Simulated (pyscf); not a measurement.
Single points on ωB97X-D3(BJ)/def2-SVP structures (PySCF, gas phase).

SMILES: [OH][Zr]([OH])([OH])[O]CCC
```xyz
18

C     -0.9259     1.8985     1.1103
C      0.3855     1.8596     0.3274
C      0.2715     1.1128    -1.0000
O     -0.0901    -0.2214    -0.8123
Zr    -0.5355    -1.9066     0.0157
O     -2.0683    -1.6388     1.1641
O      0.9615    -2.4854     1.0906
O     -0.9361    -3.2135    -1.3514
H     -1.7161     2.4031     0.5291
H     -1.2843     0.8835     1.3425
H     -0.8088     2.4417     2.0613
H      1.1728     1.3755     0.9324
H      0.7355     2.8862     0.1199
H     -0.4829     1.6089    -1.6414
H      1.2363     1.1605    -1.5390
H     -2.8178    -1.4957     1.7384
H      1.6828    -2.7836     1.6408
H     -1.1066    -3.8343    -2.0566
```

Problem. How much does it cost (ΔH, 298 K, ωB97M-D3(BJ)/def2-TZVP) to split H₃C–CH₂–CH₂–O–Zr(OH)(OH)–OH (SMILES CCC[O][Zr]([OH])([OH])[OH]) at its O–Zr bond into H₃C–CH₂–CH₂–O• + [HO–Zr(OH)–OH]•?

Solution. O–Zr to H₃C–CH₂–CH₂–O• + [HO–Zr(OH)–OH]•: 4.76 eV. The 7 functionals that were run give +4.56 (PBE) to +4.92 eV (ωB97X-D3(BJ)/def2-TZVP). The radicals are drawn with the spin at the cut bond; how far it spreads was not checked. H₃C–CH₂–CH₂–O• lies 0.34 eV over its isomer H₃C–CH₂–CH•–OH (electronic energy, ωB97M-D3(BJ)/def2-TZVP). Other isomers of [HO–Zr(OH)–OH]• were not searched in full and may lie lower. Open-shell species with a d-block atom are single-reference here; other states, and whether the spin sits on metal or ligand, were not checked. Elements past Kr carry the def2 core potentials, without spin-orbit coupling.
